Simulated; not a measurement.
The numbers below are computed, except where a source is named.
Os I, 76 electrons, occupied as [Xe] 4f14 5d6 6s2. Level of theory: non-relativistic Kohn-Sham, PBE, spin-polarised, spherical densities, point nucleus; open shells are filled with parallel spins first (spin-orbit coupling, left out, can overturn this in heavy ions); relativity is left out, which matters for an element this heavy (a radial shooting solver on a logarithmic mesh with Libxc functionals).

Unscreened Slater integrals over Kohn-Sham orbitals (hartree). They are taken over the spin-up orbitals.

| integral | value |
|---|---|
| F0(6s,6s) | 0.27644 |
| F0(6s,5d) | 0.33500 |
| G2(6s,5d) | 0.065615 |
| F0(6s,5p) | 0.35007 |
| G1(6s,5p) | 0.020332 |
| F0(5d,5d) | 0.52662 |
| F2(5d,5d) | 0.26901 |
| F4(5d,5d) | 0.17642 |
| F0(5d,5p) | 0.60683 |
| F2(5d,5p) | 0.29823 |
| G1(5d,5p) | 0.36186 |
| G3(5d,5p) | 0.22277 |
| F0(5p,5p) | 0.73920 |
| F2(5p,5p) | 0.39895 |

Derived for the open shells (J is the average intra-shell exchange parameter used in DFT+U). 5d: Racah B = F2/49 - 5 F4/441 = 0.003490 hartree, C = 35 F4/441 = 0.01400 hartree, C/B = 4.01, F4/F2 = 0.656, J = (F2 + F4)/14 = 0.03182 hartree.

The calculation behind this took 0.16 s of wall time on one thread (processor not recorded).
